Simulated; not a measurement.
Ideal-gas functions of CH4AlFO, SMILES `C[O][AlH][F]` at 800 K and 1 bar, from a frequency run at PBE0-D4/def2-TZVP.

Molar mass 78.02 g/mol, point group Cs (symmetry number 1), electronic degeneracy 1, moments of inertia 36.075, 142.296, 175.212 u Å². Harmonic wavenumbers (cm⁻¹, unscaled): 76, 94, 156, 306, 487, 640, 701, 867, 1184, 1192, 1240, 1487, 1496, 1501, 2016, 3017, 3084, 3090.

Use S(trans) = R[1.5 ln M + 2.5 ln T − 1.1517]; rotational temperatures θ = 24.2544 K / I; S(rot) = R[ln(√π/σ · √(T³/θAθBθC)) + 1.5]; for each mode x = 1.438777 ν̃/T, S = R[x/(eˣ − 1) − ln(1 − e⁻ˣ)] and H = RT x/(eˣ − 1); 1 cm⁻¹ = 0.0119627 kJ/mol; R = 8.31446 J/(mol·K).

**Question.** By hand: the entropy, in J/(mol·K).

**Answer.** Translation 183.7. Rotation: θ = 0.6723, 0.1705, 0.1384 K, giving 117.8. Vibration, mode by mode: 24.87, 23.10, 18.91, 13.38, 9.68, 7.59, 6.92, 5.42, 3.44, 3.40, 3.18, 2.24, 2.21, 2.20, 1.05, 0.24, 0.21, 0.21, in all 128.2. Electronic 0.0. Sum 429.7 J/(mol·K).

**Question.** By hand: H − E and G − E in kJ/mol, counted from the electronic energy.

**Answer.** Zero-point energy ½ × 22634 × 0.0119627 = 135.4; thermal vibration 47.5; translation, rotation and pV give 4 RT = 26.6. H − E = 209.5 kJ/mol, and G − E = 209.5 − 800 × 429.7/1000 = -134.3 kJ/mol.

Vibration gives 30 % of the entropy, 48.0 J/(mol·K) of it from the modes under 150 cm⁻¹: soft modes count most, and the harmonic formula is weakest for them. The sum counts one conformer and one mirror image; others add a mixing term.

Wall-clock times of runs on this molecule (8 atoms): PBE0-D4/def2-TZVP relaxation, 54 s; PBE0-D4/def2-TZVP vibrational analysis, 2.5 min. They ran on 2 threads (processor not recorded). The program was a development build.
